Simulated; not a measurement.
Results of a calculation; reference values are marked as such.
The mean radii <r> (bohr) of the occupied orbitals of an atom or ion are listed with their occupations. Level of theory: Dirac Kohn-Sham, LDA (Slater exchange, VWN5 correlation), spin-unpolarised, spherical densities, point nucleus (a radial shooting solver on a logarithmic mesh with Libxc functionals).

| orbital | occ. | <r> |
|---|---|---|
| 1s1/2 | 2 | 0.008656 |
| 2s1/2 | 2 | 0.03561 |
| 2p1/2 | 2 | 0.02724 |
| 2p3/2 | 4 | 0.04197 |
| 3s1/2 | 2 | 0.09580 |
| 3p1/2 | 2 | 0.08841 |
| 3p3/2 | 4 | 0.1147 |
| 3d3/2 | 4 | 0.09745 |
| 3d5/2 | 6 | 0.1043 |
| 4s1/2 | 2 | 0.2062 |
| 4p1/2 | 2 | 0.2020 |
| 4p3/2 | 4 | 0.2494 |
| 4d3/2 | 4 | 0.2402 |
| 4d5/2 | 6 | 0.2521 |
| 4f5/2 | 6 | 0.2308 |
| 4f7/2 | 8 | 0.2363 |
| 5s1/2 | 2 | 0.4043 |
| 5p1/2 | 2 | 0.4100 |
| 5p3/2 | 4 | 0.5002 |
| 5d3/2 | 4 | 0.5224 |
| 5d5/2 | 6 | 0.5473 |
| 6s1/2 | 2 | 0.7989 |
| 6p1/2 | 2 | 0.8427 |
| 5f5/2 | 6 | 0.6067 |
| 5f7/2 | 8 | 0.6209 |
| 6p3/2 | 4 | 1.056 |
| 6d3/2 | 4 | 1.263 |
| 6d5/2 | 6 | 1.345 |
| 7s1/2 | 2 | 1.788 |
| 7p1/2 | 2 | 2.083 |
| 7p3/2 | 4 | 2.976 |

Name the element and its charge. Open shells, if any, are shared by 2j + 1.

Answer. Z = 118, oganesson, charge 0: Og in [Rn] 5f14 6d10 7s2 7p6. The 1s radius gives Z: for a bare nucleus <r> = (2 gamma + 1)/(2Z) with gamma = sqrt(1 - (Z/c)^2), 0.008546 bohr for Z = 118, and screening makes it slightly larger (0.008656 here). The occupations add up to 118, and the charge is Z minus that.

The calculation behind this needed 0.2 s (wall time) on one thread (processor not recorded).
